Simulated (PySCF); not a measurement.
## Telling isomers of C4H12O2Si2 apart by NMR

How the numbers were obtained: shielding tensors at PBE0/pcSseg-1 (GIAO), structure optimised with GFN2-xTB, in PySCF 2.14 (rapidly exchanging positions averaged, non-relativistic Hamiltonian, single conformer, no solvent model).

δ = σ(ref) − σ, references computed at the same level: TMS for ¹H (σ = 31.72 ppm), ¹³C (σ = 186.93 ppm). Where no couplings were computed, multiplicities follow the n + 1 count of equivalent neighbours, and m marks all less simple cases (inequivalent or close neighbours, rings, F or P nearby). Shifts are as computed. Against solution values, carbons near 30 ppm lie about +3 ppm off and those near 130 ppm about +5 ppm. Of 1211 compounds with measured shifts, 218 miss one by over three times the rms of a fit or turn the order of signals round; such compounds aren't used in these exercises.

(1) Tabulate the signals of `[SiH3]O[C@H]1COCC[SiH2]1`, `[SiH3]C[SiH]1OCCCO1`, `CCC(=O)CO[SiH2][SiH3]` and their relative energies.

(2) What is the quickest way to tell [SiH3]O[C@H]1COCC[SiH2]1 from CCC(=O)CO[SiH2][SiH3]?

(3) What is the quickest way to tell [SiH3]O[C@H]1COCC[SiH2]1 from [SiH3]C[SiH]1OCCCO1?

(4) What is the quickest way to tell [SiH3]C[SiH]1OCCCO1 from CCC(=O)CO[SiH2][SiH3]?

## Answers

(1) 
```json
{"SMILES": "[SiH3]O[C@H]1COCC[SiH2]1", "carbon types": "1×CH 3×CH2", "δC": "78.0, 71.4, 63.0, 12.6", "δH": "4.90 (s, 3H), 4.47 (m, 1H), 4.47 (m, 1H), 4.46 (m, 1H), 4.06 (m, 1H), 3.47 (m, 1H), 3.39 (m, 1H), 3.37 (m, 1H), 1.06 (m, 1H), 0.67 (m, 1H)", "E rel. (kcal/mol)": "47.8"}
{"SMILES": "[SiH3]C[SiH]1OCCCO1", "carbon types": "4×CH2", "δC": "68.2, 35.8, -2.6", "δH": "5.35 (m, 1H), 4.56 (m, 2H), 4.37 (m, 2H), 4.01 (t, 3H), 2.19 (m, 1H), 1.37 (m, 1H), -0.32 (m, 2H)", "E rel. (kcal/mol)": "0.0"}
{"SMILES": "CCC(=O)CO[SiH2][SiH3]", "carbon types": "1×C 2×CH2 1×CH3", "δC": "221.9, 71.6, 34.5, 8.5", "δH": "5.53 (q, 2H), 4.62 (s, 2H), 3.27 (t, 3H), 2.29 (q, 2H), 1.19 (t, 3H)", "E rel. (kcal/mol)": "40.3"}
```

Energies are electronic energies at PBE0/pcSseg-1 on these geometries, without zero-point or thermal terms, each for the one conformer computed, which needn't be the lowest.

(2) Both give the same number of carbon signals, but DEPT or the intensities differ. The first has an sp3 CH bonded to O and Si at 63.0 ppm, the second a ketone carbonyl carbon (C) at 221.9 ppm. Their most deshielded carbons lie at 78.0 and 221.9 ppm. In the proton spectra the most deshielded non-exchanging signals are 4.90 (s, 3H) and 5.53 (q, 2H).

(3) Count the carbon signals: 4 against 3. The first has an sp3 CH bonded to O and Si at 63.0 ppm, the second an sp3 CH2 in a ring at 35.8 ppm. Their most deshielded carbons lie at 78.0 and 68.2 ppm. In the proton spectra the most deshielded non-exchanging signals are 4.90 (s, 3H) and 5.35 (m, 1H).

(4) Count the carbon signals: 3 against 4. The first has an sp3 CH2 bonded to 2 Si at -2.6 ppm, the second a ketone carbonyl carbon (C) at 221.9 ppm. Their most deshielded carbons lie at 68.2 and 221.9 ppm.

Cost: 3 timed runs behind this (PBE0/pcSseg-1 NMR shielding; inputs of 20 atoms) needed 49 s to 2 min of wall time each, on one thread of Arm Neoverse V1 or Intel Xeon at 2.5 GHz. The hosts were shared with other jobs.
